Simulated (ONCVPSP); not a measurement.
## At: excitation energies, all-electron against ONCV

| Property | Result |
| --- | --- |
| Element | astatine (At) |
| Generator | ONCVPSP 4.0.1 |
| Type | optimised norm-conserving Vanderbilt (ONCV) |
| Functional | revPBE |
| Relativity | scalar-relativistic |
| Frozen core | [Kr] 4d10 4f14 |
| Valence charge | 25 |
| Reference configuration | 5s2 5p6 5d10 6s2 6p5 |
| Partial waves | 5s+6s: rc 1.20 bohr, ncon 4, nbas 7, qcut 8.1 1/bohr, 2 projectors; 5p+6p: rc 1.35 bohr, ncon 4, nbas 8, qcut 8.1 1/bohr, 2 projectors; 5d: rc 1.55 bohr, ncon 5, nbas 10, qcut 8 1/bohr, 1 projector |
| Local potential | polynomial inside 1.00 bohr (lpopt 5, dvloc0 4 Ha) |
| Core correction | none |

Energies are relative to the spin-unpolarised reference configuration 5s2 5p6 5d10 6s2 6p5; without spin polarisation the order of configurations can differ from experiment.

| valence configuration | charge | ΔE all-electron (eV) | error AE − PS (meV) |
| --- | --- | --- | --- |
| 5s2 5p6 5d10 6s2 6p4 | +1 | 10.433 | -4.5 |
| 5s2 5p6 5d10 6s2 6p3 | +2 | 29.075 | -14 |
| 5s2 5p6 5d10 6s2 6p2 | +3 | 56.621 | -28 |
| 5s1 5p6 5d10 6s2 6p5 | +1 | 195.084 | -316 |

Levels in the configuration 5s2 5p6 5d10 6s2 6p2:

| level | all-electron (eV) | pseudo (eV) |
| --- | --- | --- |
| 5s | -216.724 | -216.765 |
| 5p | -146.999 | -147.022 |
| 5d | -69.582 | -69.578 |
| 6s | -47.204 | -47.206 |
| 6p | -32.207 | -32.208 |

Run time: the ONCVPSP run behind this needed 7 s on one thread (processor not recorded).
